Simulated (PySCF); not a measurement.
H6Al2O4, singlet, at the geometry of the source list. Base run: PBE0/STO-3G (PySCF).

PySCF was given this input:
```python
from pyscf import gto, scf, dft

mol = gto.Mole()
mol.atom = '''
    Al    1.266300   -0.061900   -0.022200
    Al   -1.271500    0.060800    0.027000
    H    -0.057300    1.227500    0.023900
    O     2.015800   -0.002900    1.430800
    H     2.377700    0.039300    2.300900
    O     1.953600    0.017400   -1.505100
    H     2.259000    0.035900   -2.398000
    H     0.053000   -1.223800   -0.006600
    O    -1.977700   -0.035400    1.499800
    H    -2.267600   -0.076500    2.397300
    O    -2.010000    0.016000   -1.432300
    H    -2.341300    0.003600   -2.315500
'''
mol.basis = 'sto-3g'
mol.charge = 0
mol.spin = 0
mol.verbose = 4
mol.build()

mf = dft.RKS(mol)
mf.xc = 'pbe0'
mf.kernel()
mo_i, mo_e, stable_i, stable_e = mf.stability(internal=True, external=True, return_status=True, nroots=6, tol=1e-6)
print('internally stable:', stable_i, ' externally stable:', stable_e)
if not stable_e:
    umf = mf.to_uhf() if not hasattr(mf, 'xc') else mf.to_uks()
    umf.scf_summary = {}
    umf.kernel(umf.make_rdm1(mo_e, umf.mo_occ))
```

The bond that is stretched is that between atoms 7 and 6. A test that says stable can miss a lower solution.

Each row names what was changed in the base input (with any setting that the change needs).

| change | ΔE vs base (eV) | <S^2> | E after following the instability (Eh) | <S^2> there | HOMO-LUMO gap (eV) | stability test says | outcome |
|---|---|---|---|---|---|---|---|
| base | 0.00 | 0.000 | - | - | 7.74 | stable | converged |
| bond × 1.25 | 0.85 | 0.000 | - | - | 6.89 | stable | converged |
| bond × 1.5 | 2.68 | 0.000 | - | - | 5.01 | stable | converged |
| bond × 1.8 | 4.83 | 0.000 | -778.59256 | 0.36 | 2.97 | external instability | converged |
| bond × 2.2 | 6.88 | 0.000 | -778.53307 | 0.71 | 1.61 | external instability | converged |
| bond × 3.0 | - | - | - | - | - | - | not converged |

Where a bond breaks into two radicals, a solution with restricted orbitals usually stops being the lowest and lies too high; an unrestricted one lies lower at the price of spin contamination, which <S^2> shows.
